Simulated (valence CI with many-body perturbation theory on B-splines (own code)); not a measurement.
# Which ion has this spectrum?

A relativistic CI+MBPT calculation for an atom or ion with 8 electrons gives these levels (Ry):

```csv
J,Parity,E,g
2,even,0.00,1.29
0,even,5.54,
1,even,197.31,1.46
2,even,198.65,1.11
2,odd,234.73,1.45
1,odd,242.32,1.14
0,even,398.75,
0,odd,433.24,
1,odd,436.30,1.25
0,even,480.30,
2,odd,838.64,1.47
1,odd,839.44,1.12
1,even,849.94,1.45
2,even,849.99,1.13
```

The energies are calculated, and their last digits are not significant.

Question: Which is it?
A. Rn78+
B. Bi75+
C. At77+
D. Fr79+

Answer: C. At77+, ground level (2s^2 2p1/2^2 2p3/2^2) J=2.

The calculation behind this needed 5.1 min (wall time) on one thread of Intel Xeon at 2.3 GHz. The host was shared with other jobs.
